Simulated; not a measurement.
`NC#CC[SiH3]` → 3 C• + 7 H• + N• + Si•  (atomization)

Computed with an electronic-structure code on PBE0-D4/def2-TZVP structures; ΔE is electronic, products minus reactants. CBS: MP2 limit from def2 TZ/QZ plus the TZ coupled-cluster correction, frozen cores. This one scheme is used for every species, atoms too. For atomizations the MP2-based limit and the directly extrapolated one differ by several kJ/mol either way, and by 10 to 25 for some Ge, Se and Sn compounds, so smaller differences from it don't rank the levels. Functionals use def2-TZVPP. B3LYP here is the variant with VWN-RPA as its local correlation; programs differ in this. HSE06 is defined as in plane-wave codes. No spin–orbit coupling; open shells (•) take unrestricted orbitals. Spin–orbit coupling would lower the free atoms: a little for C, Si. Each species was taken in one conformer, which may not be the lowest.

```
          level  ΔE (eV)  difference from CCSD(T)/CBS
         PBE-D4    48.07                         1.23
      revPBE-D4    46.91                         0.07
        BLYP-D4    47.08                         0.24
      r2SCAN-D4    46.95                         0.11
        PBE0-D4    47.19                         0.35
     r2SCANh-D4    46.67                        -0.17
       HSE06-D4    47.22                         0.38
       BHLYP-D4    45.70                        -1.14
   CAM-B3LYP-D4    47.23                         0.39
         B2PLYP    46.56                        -0.28
          B3LYP    46.75                        -0.09
        r2SCANh    46.61                        -0.23
    HF/def2-SVP    34.09                       -12.75
  CCSD/def2-SVP    43.82                        -3.02
  HF/def2-TZVPP    33.75                       -13.09
CCSD/def2-TZVPP    44.84                        -2.00
    CCSD(T)/CBS    46.84                            0
```

Largest T1 diagnostic among the species: 0.012.

From BLYP to BHLYP (50 % exact exchange), in def2-TZVPP and without D4, ΔE moves by −1.14 eV: exact exchange takes away binding that semilocal exchange gives to molecules. Leaving LDA and LC-ωPBE aside and taking each functional with its dispersion term where it has one, the values spread over 2.36 eV, from BHLYP-D4 to PBE-D4. LDA lies +5.96 eV from PBE without D4, its usual overbinding. The D4 term adds +0.36 eV with B3LYP and +0.19 eV with PBE0; it sums over pairs of atoms, weighted by their polarisabilities, and B3LYP, whose exchange is more repulsive, gets the larger term.

Wall times of runs on species here (12 atoms): BLYP-D4/def2-TZVPP single point, 1.8 s; LC-wPBE/def2-TZVPP single point, 2.2 s; PBE0-D4/def2-TZVPP single point, 2.5 s; r2SCANh-D4/def2-TZVPP single point, 3.7 s; CCSD(T)/def2-SVP single point, 3.9 s; PBE0-D4/def2-TZVP vibrational analysis, 2.2 min. They ran on 4 threads of AMD EPYC 7B13. The hosts were shared, so the times are rough. The program was a development build.
